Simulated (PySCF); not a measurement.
Calculation: PBE-D3(BJ)/def2-TZVP // TPSS-D3(BJ)/def2-SVP in PySCF. Isolated molecules, 0 K electronic values unless said otherwise. One relaxed conformer stands for a flexible species; it need not be the lowest. 

Reference species: [Ti(NH2)4] (neutral, multiplicity 1).

| Item | Result |
|---|---|
| charge on the central atom (Mulliken) | 1.46 e |
| LUMO | -1.72 eV |
| coordination number | 4 |
| HOMO–LUMO gap | 3.69 eV |

Changed species: [Ti(CH3)4] (4 of 4 NH2 replaced by CH3; the reference has 0 of 4 NH2 replaced by CH3).

Task: What does the change do to the charge on the central atom (Mulliken), LUMO, coordination number and HOMO–LUMO gap?

Result: the charge on the central atom (Mulliken) falls by 0.28 e, to 1.18 e; the LUMO falls by 0.97 eV, to -2.69 eV; the coordination number stays essentially unchanged; the HOMO–LUMO gap falls by 0.24 eV, to 3.45 eV.
